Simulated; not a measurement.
Results of a calculation; reference values are marked as such.
Eu3+, configuration [Xe] 4f6. Code: a radial shooting solver on a logarithmic mesh with Libxc functionals. Model: scalar-relativistic Kohn-Sham, r2SCAN, spin-polarised, spherical densities, finite nucleus; open shells are filled with parallel spins first (spin-orbit coupling, left out, can overturn this in heavy ions); meta-GGA in the generalised Kohn-Sham scheme; Fermi nuclear charge, rms radius 5.1115 fm.

Normalised radial functions P(r) = r R(r), r in bohr:

```
   r/bohr * 5s down, o 4f up, + 4f down (the largest magnitude, 1.08, reaches the edge; | marks zero, & curves that meet)
 0.003361                             &  *
 0.004483                             &  *
 0.005979                             &  *
 0.008039                             &   *
  0.01072                             &   *
   0.0143                             &  *
  0.01907                             & *
  0.02544                             &*
  0.03393                           * &
  0.04525                        *    &
  0.06036                       *     &
   0.0805                        *    |&
   0.1074                             * &
   0.1432                             |   & *
    0.191                             |       &*
   0.2547                             |   *        +o
   0.3398                      *      |                   &
   0.4532                *            |                        &
   0.6044                       *     |                         +o
   0.8126                             |           *           &
    1.084                             |                  &    *
    1.446                             |            &         *
    1.928                             |      o+     *
    2.572                             |  o+ *
     3.43                             |&
    4.574                             &
    6.101                             &
```

5s down: eigenvalue -72.133 eV, 4 radial nodes at r = 0.0272, 0.108, 0.282, 0.670 bohr, <r> = 1.37 bohr, 90 % of the charge inside 1.97 bohr. 4f up: eigenvalue -34.992 eV, 0 radial nodes, <r> = 0.862 bohr, 90 % of the charge inside 1.46 bohr. 4f down (empty): eigenvalue -28.768 eV, 0 radial nodes, <r> = 0.908 bohr, 90 % of the charge inside 1.57 bohr.

Run time: the run behind this took 0.24 s of wall time on one thread (processor not recorded).
